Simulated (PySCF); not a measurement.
**First hyperpolarisability: SMILES N#Cc1cccc2nn[se]c12, C₇H₃N₃Se**

Cartesian coordinates in Å; atom numbers follow the order of the lines, from 1:
```xyz
14

N     2.8473   -2.3658    0.1393
C     1.9973   -1.5799    0.0736
C     0.9368   -0.6241   -0.0051
C     1.2161    0.7342   -0.1810
C     0.1877    1.6817   -0.2587
C    -1.1385    1.2904   -0.1623
C    -1.4337   -0.0663    0.0135
N    -2.7165   -0.5663    0.1213
N    -2.8633   -1.7806    0.2742
Se   -1.1541   -2.7065    0.3245
C    -0.4076   -1.0365    0.0941
H     2.2583    1.0497   -0.2576
H     0.4390    2.7348   -0.3960
H    -1.9599    2.0064   -0.2191
```

Level of theory: PySCF 2.14.0, quadratic response CAM-B3LYP/aug-cc-pVDZ first hyperpolarisability, Taylor convention, gas phase. Geometry: PBE0-D3(BJ)/def2-SVP.

The calculation is non-relativistic, which matters for the atoms heavier than Zn.

(1) What is the first hyperpolarisability, and how does it disperse?

(2) Which lowest excitations, dipole and polarisabilities go with it?

## Answers

(1) In au, Taylor convention; the vector part is βᵢ = ⅓ Σⱼ (βᵢⱼⱼ + βⱼᵢⱼ + βⱼⱼᵢ); β∥ is 3/5 of the vector part along the dipole, the dipole points from − to +:
| process | λ (nm) | β vector norm | β∥ | β HRS | depolarisation ratio |
| --- | --- | --- | --- | --- | --- |
| static β(0;0,0) | ∞ | 92.8 | 43.2 | 51.7 | 2.69 |
| second harmonic β(−2ω;ω,ω) | 1907 | 95.1 | 42.3 | 53.2 | 2.64 |
| Pockels β(−ω;ω,0) | 1907 | 93.5 | 43.0 | – | – |
| second harmonic β(−2ω;ω,ω) | 1064 | 101.4 | 37.2 | 57.5 | 2.48 |
| Pockels β(−ω;ω,0) | 1064 | 95.2 | 42.2 | – | – |

(2) S1 3.60 eV (f = 0.001); S2 4.07 eV (f = 0.026); S3 4.45 eV (f = 0.000); dipole 3.85 D; isotropic α 126.3 au static, 127.0 au at 1907 nm, 128.4 au at 1064 nm, 128.9 au at 953.5 nm, 135.5 au at 532 nm.

Timing: the PySCF run behind this (14 atoms in its input) needed 1.7 min of wall time on one thread of Intel Xeon Platinum 8488C, with a peak memory of 1.3 GiB. The host was shared with other jobs, which can slow a run.
